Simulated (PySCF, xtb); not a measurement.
## Isomers of C2H5BF+ in order of energy

3 gas-phase structures of C2H5BF+, found in a search over its isomers (lower ones may exist). Each was relaxed with GFN2-xTB:

A. `CC[B+]F`, a singlet
B. `C[CH+]BF`, a singlet
C. a singlet given by its coordinates

C (Å):

```xyz
9

C     0.0624   -1.6776    1.1654
C    -0.0768   -0.8303    0.0905
B     1.4810   -0.1508   -0.0735
F     2.0898    0.2681    0.9552
H     0.1583   -1.3087    2.1811
H     0.1125   -2.7530    1.0372
H    -0.3794   -1.2651   -0.8584
H    -0.5037    0.1647    0.2932
H     1.8660   -0.0463   -1.1689
```

Close contacts (Å): C1–C2 1.38, C2–B3 1.71, B3–F4 1.27, C1–H5 1.08, C1–H6 1.08, C2–H7 1.09, C2–H8 1.10, B3–H9 1.17.

Problem. Make a reasoned guess at their ranking by r2SCAN-D4/def2-SVP single-point energy.

Solution. Calculated order at r2SCAN-D4/def2-SVP: A (0.0), C (19.7), B (30.1) kcal/mol.

Energies above the lowest of each column, in kcal/mol:

| structure | GFN2-xTB | HF/STO-3G | r2SCAN-D4/def2-SVP |
| --- | --- | --- | --- |
| A | 0.0 | 0.0 | 0.0 |
| C | 11.1 | 37.8 | 19.7 |
| B | 16.6 | 39.4 | 30.1 |

Every level run on A puts it lowest or level with the lowest. Flexible structures stand in one conformer each, not always the lowest. Frequencies (PBE0-D3(BJ)/pcseg-1) were run for C alone.

Programs: PySCF 2.14.0, xtb 6.7.1.

Wall time of the runs with 9 atoms in the input: PySCF (10 runs), 0.48 s to 2.9 min each. They ran on 2 threads of Arm Neoverse V2. The hosts were shared with other jobs, which can slow a run.
